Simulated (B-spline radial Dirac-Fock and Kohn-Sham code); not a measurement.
**X-ray scattering factor of Se²⁴⁺**

System: the Se²⁴⁺ ion in the configuration [He] 2s2 2p6.

Input of the calculation (task.json; shells as n, l, electrons):

```json
{"items": [{
  "Z": 34,
  "q": 24,
  "cfg": [[1, 0, 2], [2, 0, 2], [2, 1, 6]],
  "A": 80,
  "rrms": 4.14,
  "do": ["scatter"],
  "s": [0.0, 0.09, 0.11, 0.13, 0.17, 0.21, 0.25, 0.31, 0.39, 0.48, 0.59, 0.73, 0.9, 1.11, 1.37, 1.69, 2.09, 2.58, 3.18, 3.93, 4.85, 5.99, 7.4],
  "pz": [0, 0.1, 0.2, 0.3, 0.4, 0.5, 0.6, 0.8, 1.0, 1.2, 1.4, 1.6, 1.8, 2.0, 2.5, 3.0, 4.0, 5.0, 7.0, 10.0, 15.0, 20.0, 30.0, 40.0, 60.0, 100.0],
  "hv_scatter": [1000, 8047.8, 17479.3, 20000, 50000, 100000, 200000, 500000]
}]}
```

Launch: `python xray_run.py task.json out`

The computed values come from an atomic code on a B-spline grid: Dirac-Fock densities. f₀ is the Fourier transform of the spherical electron density, S the Waller-Hartree incoherent function, and s = sin θ/λ.

```csv
s (Å⁻¹),f₀,S
0,10.000,0.000
0.09,9.982,0.020
0.11,9.974,0.030
0.13,9.963,0.042
0.17,9.937,0.072
0.21,9.905,0.110
0.25,9.865,0.155
0.31,9.794,0.237
0.39,9.677,0.371
0.48,9.516,0.554
0.59,9.281,0.819
0.73,8.927,1.212
0.9,8.432,1.753
1.11,7.748,2.480
1.37,6.847,3.404
1.69,5.747,4.482
2.09,4.511,5.631
2.58,3.322,6.684
3.18,2.357,7.536
3.93,1.702,8.184
4.85,1.329,8.684
5.99,1.096,9.111
7.4,0.887,9.468
```

f₀ starts at the number of electrons, 10, and has fallen to half at s ≈ 1.93 Å⁻¹. The sum of ⟨r²⟩ over the electrons is 0.2951 bohr².
